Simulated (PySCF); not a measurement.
## SMILES C=C(C)C=[Se], C$_{4}$H$_{6}$Se: coupling constants with relativity

Geometry:
```json
{"atom": "C1", "x (Å)": "-0.250", "y (Å)": "1.320", "z (Å)": "0.360"}
{"atom": "C2", "x (Å)": "0.030", "y (Å)": "0.048", "z (Å)": "0.001"}
{"atom": "C3", "x (Å)": "-1.035", "y (Å)": "-0.964", "z (Å)": "-0.285"}
{"atom": "C4", "x (Å)": "1.431", "y (Å)": "-0.326", "z (Å)": "-0.101"}
{"atom": "Se5", "x (Å)": "2.065", "y (Å)": "-1.910", "z (Å)": "-0.548"}
{"atom": "H6", "x (Å)": "-1.280", "y (Å)": "1.675", "z (Å)": "0.457"}
{"atom": "H7", "x (Å)": "0.549", "y (Å)": "2.038", "z (Å)": "0.564"}
{"atom": "H8", "x (Å)": "-0.944", "y (Å)": "-1.823", "z (Å)": "0.397"}
{"atom": "H9", "x (Å)": "-0.919", "y (Å)": "-1.369", "z (Å)": "-1.302"}
{"atom": "H10", "x (Å)": "-2.037", "y (Å)": "-0.527", "z (Å)": "-0.183"}
{"atom": "H11", "x (Å)": "2.141", "y (Å)": "0.481", "z (Å)": "0.128"}
```

Method: indirect couplings at PBE0/pcJ-1 (dyall-v2z on Se), gas phase, finite nuclei, structure from PBE0-D3(BJ)/def2-SVP; PySCF integrals, density fitting. A triplet lies low, so the couplings hang strongly on the functional.

Non-relativistic values:
| coupling | atoms | J (Hz) |
| --- | --- | --- |
| 1J(77Se,13C) | Se5 – C4 | -211.6 |
| 2J(77Se,13C) | Se5 – C2 | -18.5 |
| 2J(77Se,1H) | Se5 – H11 | 4.2 |
| 3J(77Se,13C) | Se5 – C1 | 47.5 |
| 3J(77Se,13C) | Se5 – C3 | 3.1 |
| 4J(77Se,1H) | Se5 – H6 | -0.4 |
| 4J(77Se,1H) | Se5 – H7 | 3.5 |
| 4J(77Se,1H) | Se5 – H8/H9/H10 | 1.6 |

Q: What do two-component X2C with spin–orbit coupling give?

A: 
```csv
coupling,atoms,with spin–orbit (Hz)
"1J(77Se,13C)",Se5 – C4,-237.0
"2J(77Se,13C)",Se5 – C2,-23.2
"2J(77Se,1H)",Se5 – H11,-8.1
"3J(77Se,13C)",Se5 – C1,37.7
"3J(77Se,13C)",Se5 – C3,3.7
"4J(77Se,1H)",Se5 – H6,-6.9
"4J(77Se,1H)",Se5 – H7,-3.7
"4J(77Se,1H)",Se5 – H8/H9/H10,-0.6
```

The largest listed coupling, 1J(77Se,13C), ends at 1.12 times its non-relativistic value. Equivalent partners are averaged, as under fast rotation. In the static structure 4J(77Se,1H) spreads over -2.1, -2.0, 2.4 Hz.

Of two timed runs behind this (inputs of 11 atoms), the shorter took 1.9 min of wall time and the longer 2.6 min, on one thread of Arm Neoverse V2. The hosts were shared, so the times are rough.
